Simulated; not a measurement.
**Match the barriers**

Saddle point of CH6F2Si2, singlet (CH₆F₂Si₂ ([CH3][Si]([F])([F])[SiH3]) → CH₄F₂Si₂ ([F][Si]1([F])[CH2][SiH2]1) + H₂; bonds formed: Si2–C3, H4–H7; bonds broken: Si2–H7, C3–H4), PBE0-D4/def2-TZVP structure:

```
11
angstrom
Si -0.0164 -1.1264 -0.7687
Si 1.0161 0.8198 -0.1372
C -0.8714 -0.7499 0.7215
H -0.6224 1.2662 0.3762
F -0.8733 -0.8584 -2.0867
F 0.8642 -2.4085 -1.1101
H -0.3372 2.0291 0.1478
H 1.5686 0.8248 1.2364
H 1.5861 2.0159 -0.8400
H -1.9545 -0.8451 0.8018
H -0.3598 -0.9675 1.6591
```

Program: an electronic-structure code. Basis: def2-TZVPP, with def2-QZVPP for the basis limit. Cores are frozen in the correlated methods. Extrapolation: Hartree–Fock as exp(−7.88 √X), correlation as X^−2.97. Four methods, as single points on the PBE0-D4 structures, gave these electronic barriers from the start structure: 4.096, 4.194, 4.613, 5.128 eV.

Q: The methods were, in alphabetical order, BHLYP-D4, BLYP-D4, HF, r2SCAN-D4. Which gave which? (Judge from chemistry; the calculation decides.)

A: By the calculation: BLYP-D4 4.096; r2SCAN-D4 4.194; BHLYP-D4 4.613; HF 5.128 eV. For comparison, CCSD(T) at an estimated basis limit (MP2 extrapolated from triple and quadruple zeta, plus CCSD(T) − MP2 in triple zeta) gives 4.375 eV.

No T1 diagnostic of these runs exceeds 0.015.

Labels in which every atom is bracketed show which atoms are joined, not bond orders.

For scale, one of the runs: CCSD(T)/def2-TZVPP, 261 basis functions, launched by `dft run in.yaml --threads 8 --pin off --events-out ev --progress --plain --max-ram 19148MiB`. Hardware: 8 CPU threads of an AMD EPYC 9R45, shared host. Wall time 27 s; peak host memory 6.2 GiB.
